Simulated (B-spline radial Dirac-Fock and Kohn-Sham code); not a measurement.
Elastic scattering of 3 keV electrons by atomic oganesson

Model: relativistic (Dirac) partial waves in the static field of the Dirac-Fock atom with Furness-McCarthy exchange, without polarisation or absorption potentials. Program: a radial B-spline solver.

```csv
θ (°),dσ/dΩ (Å²/sr),Sherman function
0,101,0.000
1,92.1,0.000
2,71.8,0.000
3,49.8,0.000
5,20.5,0.000
7,8.61,0.000
10,3.01,-0.004
15,0.942,-0.013
20,0.438,-0.008
25,0.246,0.024
30,0.155,0.064
40,0.0697,0.039
50,0.0358,-0.192
60,0.0284,-0.164
70,0.0269,0.146
80,0.0182,0.405
90,0.00643,0.412
100,0.00586,-0.685
110,0.0190,-0.305
120,0.0287,-0.075
130,0.0193,0.096
140,0.00239,0.662
150,0.0101,-0.264
160,0.0587,-0.108
170,0.122,-0.044
180,0.151,0.000
```

The total elastic cross section is 2.39 Å², the first transport cross section 0.317 Å² and the second, weighted with (3/2) sin²θ, 0.342 Å². The mean deflection is ⟨1 − cos θ⟩ = 0.133, and 5.3 % of the collisions scatter beyond 90°.

On this grid of angles the cross section has minima near 100°, 140°.

Values without a named source are computed, but for edge energies of neutral atoms, which are taken from tables.
